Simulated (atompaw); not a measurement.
**PBE PAW (atompaw) dataset for tin, scalar-relativistic all-electron reference.**

atompaw 4.2.0.5 input, output lines left out:

```
Sn 50
GGA-PBE scalarrelativistic loggrid 1500 logderivrange -4 5 226
5 5 4 0 0 0
5 0 1
5 1 3
0 0 0
c
c
c
c
v
c
c
c
v
c
v
2
2.10 1.75 1.75 1.90
y
0.9
n
y
0.05
n
y
-0.8
n
custom polynom2 7 10 vanderbiltortho besselshape
bessel
2.10
2.10
2.00
2.10
2.10
2.10
```

Results:

```
Cutoffs needed                                           : 21 Ry and 60 Ry (the cutoffs (Ry, on a coarse ladder) from which the occupation-weighted sum of valence levels, in a spherical-Bessel basis at the reference potential, stays within 10 and 1 mRy of its value at 400 Ry)
Ghost test                                               : no extra level below or beside the all-electron valence levels (s, p, d, f tested) (spherical-Bessel basis up to 400 Ry, 20 bohr box)
Lowest eigenvalue of the overlap operator                : 0.09 (s channel)
Overlap eigenvalues printed by atompaw (projector basis) : 0.0514, 0.682, 4.57, 65.6, 183, 544
Share of each valence orbital outside the PAW sphere     : 5s 58 %, 5p 81 %, 4d 3 %
```

Generation and tests took about 2.7 s on one core of a shared server CPU.
